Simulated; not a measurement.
Input:

Input:
```yaml
crystal:
  periodic: [false, false, false]
  atoms:
    - {symbol: O, position_ang: [0.86457422, -0.71513423, -0.04344363]}
    - {symbol: N, position_ang: [0.21906445, 0.38084618, -0.03356174]}
    - {symbol: O, position_ang: [-1.04747688, 0.31069505, 0.05912022]}
basis:
  gaussian:
    orbitals: def2-TZVP
hamiltonian:
  xc: b3lyp
  dispersion: d3bj
total_charge: -1
relax: {f_tol: 0.002, max_steps: 150}
```

**Question.** What final total energy does it print?

**Answer.** -205.23962 Eh (B3LYP-D3(BJ)/def2-TZVP). The basis has 93 functions.
